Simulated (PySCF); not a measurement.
A geometry optimisation, step by step.

Ag(CO)Me, C2H3AgO (singlet state).
Bonds: Ag1–C2, Ag1–C4, C2–O3. Hydrogens: H5, H6, H7 on C4.

Computed by this run: PySCF, PBE0-D3(BJ)/def2-SVP geometry optimisation, gas phase, def2 core potentials past Kr; density fitting, grid level 1; the optimiser is geomeTRIC in internal coordinates, started from a GFN2-xTB structure with every atom displaced at random (about 0.03 Å). The frame can shift and turn from step to step; on so coarse a grid that alone can change the energy by a few meV, and forces under 0.02 eV/Å are noise.

Step 0: E = -8159.4473 eV, largest atomic force 4.823 eV/Å
```
atom  x, y, z in Å  |  force x, y, z in eV/Å
Ag1    -0.323    0.773    0.675    0.078   0.177  -1.613
C2     -0.171    0.277    2.590   -0.717   1.749  -0.777
O3      0.196   -0.688    3.010    0.847  -2.220   1.729
C4      0.106    0.028   -1.310   -4.816   0.088   0.240
H5     -0.901   -0.194   -1.921    1.810   0.686   1.346
H6      0.503   -0.929   -1.185    1.242  -1.952   0.326
H7      0.683    0.630   -1.929    1.557   1.472  -1.252
```

Step 1: E = -8159.9309 eV, largest atomic force 0.467 eV/Å
```
atom  x, y, z in Å  |  force x, y, z in eV/Å
Ag1    -0.314    0.708    0.591    0.066   0.100  -0.183
C2     -0.173    0.255    2.589    0.081  -0.280  -0.203
O3      0.185   -0.652    3.164   -0.048   0.132   0.445
C4      0.066    0.015   -1.342   -0.384  -0.099  -0.137
H5     -0.886   -0.134   -1.876   -0.061   0.063   0.031
H6      0.527   -0.980   -1.240    0.191   0.104  -0.068
H7      0.686    0.685   -1.954    0.155  -0.019   0.115
```

Step 2: E = -8160.0057 eV, largest atomic force 0.544 eV/Å
```
atom  x, y, z in Å  |  force x, y, z in eV/Å
Ag1    -0.290    0.642    0.575    0.075  -0.043   0.103
C2     -0.167    0.236    2.611    0.198  -0.506  -0.021
O3      0.169   -0.597    3.306   -0.197   0.492   0.012
C4      0.050    0.004   -1.380    0.242   0.007  -0.030
H5     -0.904   -0.107   -1.903   -0.187  -0.032  -0.131
H6      0.545   -0.984   -1.330   -0.059   0.170  -0.056
H7      0.689    0.704   -1.947   -0.071  -0.088   0.123
```

Step 3: E = -8160.0978 eV, largest atomic force 0.568 eV/Å
```
atom  x, y, z in Å  |  force x, y, z in eV/Å
Ag1    -0.218    0.464    0.561    0.048  -0.209   0.340
C2     -0.145    0.200    2.651    0.170  -0.312   0.066
O3      0.111   -0.408    3.573   -0.194   0.397  -0.358
C4      0.033   -0.028   -1.447    0.515   0.192   0.052
H5     -0.937   -0.069   -1.956   -0.013  -0.062  -0.123
H6      0.566   -0.995   -1.529   -0.265   0.102   0.004
H7      0.682    0.735   -1.922   -0.260  -0.107   0.019
```

Step 4: E = -8160.1539 eV, largest atomic force 0.584 eV/Å
```
atom  x, y, z in Å  |  force x, y, z in eV/Å
Ag1    -0.140    0.280    0.565   -0.004  -0.189   0.371
C2     -0.125    0.156    2.667    0.064  -0.066  -0.153
O3      0.025   -0.215    3.723   -0.071   0.127  -0.184
C4      0.038   -0.050   -1.480    0.507   0.250   0.148
H5     -0.943   -0.045   -1.967   -0.089  -0.051  -0.143
H6      0.573   -0.993   -1.686   -0.204  -0.007   0.021
H7      0.664    0.765   -1.891   -0.203  -0.064  -0.060
```

Step 5: E = -8160.1952 eV, largest atomic force 0.387 eV/Å
```
atom  x, y, z in Å  |  force x, y, z in eV/Å
Ag1    -0.037    0.049    0.585   -0.058  -0.056   0.231
C2     -0.097    0.089    2.664    0.042  -0.023  -0.384
O3     -0.088    0.023    3.787   -0.020   0.015   0.159
C4      0.055   -0.066   -1.486    0.116   0.181   0.052
H5     -0.948   -0.023   -1.941    0.033  -0.031   0.001
H6      0.571   -0.974   -1.832   -0.051  -0.073   0.016
H7      0.637    0.800   -1.845   -0.062  -0.014  -0.075
```

Step 6: E = -8160.2022 eV, largest atomic force 0.508 eV/Å
```
atom  x, y, z in Å  |  force x, y, z in eV/Å
Ag1    -0.006   -0.015    0.596   -0.047   0.006   0.079
C2     -0.089    0.067    2.651    0.016  -0.029   0.412
O3     -0.126    0.095    3.781    0.004   0.004  -0.508
C4      0.065   -0.065   -1.479    0.044   0.079   0.027
H5     -0.944   -0.024   -1.918   -0.023  -0.015   0.011
H6      0.566   -0.969   -1.856    0.005  -0.037   0.017
H7      0.627    0.810   -1.844    0.001  -0.008  -0.038
```

Step 7: E = -8160.2046 eV, largest atomic force 0.150 eV/Å
```
atom  x, y, z in Å  |  force x, y, z in eV/Å
Ag1    -0.004   -0.019    0.598   -0.025   0.017   0.035
C2     -0.087    0.061    2.645    0.011  -0.028   0.122
O3     -0.132    0.102    3.771   -0.001   0.007  -0.150
C4      0.068   -0.061   -1.475    0.019   0.032  -0.007
H5     -0.945   -0.026   -1.909   -0.007  -0.003   0.007
H6      0.565   -0.971   -1.847    0.006  -0.010   0.012
H7      0.627    0.811   -1.852   -0.003  -0.015  -0.019
```

Step 8: E = -8160.2053 eV, largest atomic force 0.031 eV/Å
```
atom  x, y, z in Å  |  force x, y, z in eV/Å
Ag1    -0.010   -0.002    0.600   -0.002   0.014  -0.016
C2     -0.089    0.062    2.642    0.004  -0.018  -0.020
O3     -0.130    0.090    3.768   -0.003   0.009   0.029
C4      0.069   -0.056   -1.474   -0.001  -0.003   0.005
H5     -0.944   -0.029   -1.907    0.003   0.002   0.000
H6      0.565   -0.974   -1.830    0.002   0.003   0.004
H7      0.629    0.808   -1.868   -0.002  -0.007  -0.002
```

Step 9: E = -8160.2054 eV, largest atomic force under 0.02 eV/Å
```
atom  x, y, z in Å  |  force x, y, z in eV/Å
Ag1    -0.012    0.003    0.599    0.001   0.009  -0.006
C2     -0.089    0.062    2.642    0.002  -0.011  -0.009
O3     -0.129    0.087    3.768   -0.002   0.006   0.017
C4      0.069   -0.055   -1.474   -0.004  -0.005   0.000
H5     -0.943   -0.030   -1.908    0.002   0.001  -0.002
H6      0.566   -0.975   -1.825    0.001   0.001   0.001
H7      0.630    0.806   -1.871    0.000  -0.001  -0.001
```

Problem. Summarise the path.

Solution. The energy falls by 0.7581 eV from step 0 to step 9; nine tenths of that is first reached at step 4. It falls at every step. The largest force goes from 4.823 to under 0.02 eV/Å. Among the bonds C4–H5 changes most, from 1.199 to 1.102 Å; the atoms move by 0.601 Å rms after alignment.

Problem. Follow the three bonds and two angles with the largest change from start to end.

Solution. 
| step | E above end (eV) | largest force (eV/Å) | C4–H5 (Å) | Ag1–C4 (Å) | C4–H7 (Å) | Ag1–C2–O3 (°) | C2–Ag1–C4 (°) |
| --- | --- | --- | --- | --- | --- | --- | --- |
| 0 | 0.7581 | 4.823 | 1.199 | 2.164 | 1.038 | 127.2 | 141.7 |
| 1 | 0.2745 | 0.467 | 1.102 | 2.088 | 1.099 | 133.9 | 144.6 |
| 2 | 0.1996 | 0.544 | 1.094 | 2.084 | 1.105 | 139.5 | 148.1 |
| 3 | 0.1075 | 0.568 | 1.097 | 2.082 | 1.109 | 151.8 | 157.2 |
| 4 | 0.0515 | 0.584 | 1.095 | 2.079 | 1.107 | 162.5 | 166.4 |
| 5 | 0.0101 | 0.387 | 1.102 | 2.076 | 1.103 | 175.0 | 177.7 |
| 6 | 0.0032 | 0.508 | 1.101 | 2.077 | 1.102 | 179.1 | 179.0 |
| 7 | 0.0007 | 0.150 | 1.102 | 2.075 | 1.102 | 179.8 | 178.9 |
| 8 | 0.0001 | 0.031 | 1.102 | 2.076 | 1.102 | 179.6 | 179.7 |
| 9 | 0.0000 | under 0.02 | 1.102 | 2.076 | 1.102 | 179.6 | 179.9 |

The cost below is that of the whole optimisation. Hardware: an Intel Xeon Platinum 8259CL at 2.50 GHz with one thread (shared host). Cost: 55 s of wall time, 0.35 GiB resident at most.
